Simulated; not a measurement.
Cartesian coordinates in Å:
```
C 0.775 -1.837 1.541
C 0.461 -0.862 0.890
Hf -0.084 0.921 -0.250
O -1.025 0.370 -1.804
F 1.502 1.861 -0.721
F -1.176 2.038 0.838
H 1.052 -2.693 2.114
H -1.505 0.202 -2.608
```

Total charge 0; spin multiplicity 1. Hf: def2 effective core potential.

Q: List the PBE/def2-TZVPP orbital energies in eV (the Gaussian-basis code of the program). (An estimate is asked.)

A: Computed: Occupied: -659.56, -659.56, -510.76, -269.18, -268.55, -64.65, -34.94, -34.80, -34.35, -28.19, -27.80, -24.57, -18.27, -13.32, -13.06, -10.67, -10.59, -10.14, -10.11, -9.91, -9.57, -9.07, -8.51, -8.41, -7.13, -7.10. Lowest empty: -2.09, -2.00, -0.91, -0.50, -0.32, -0.06, 0.60, 1.47.
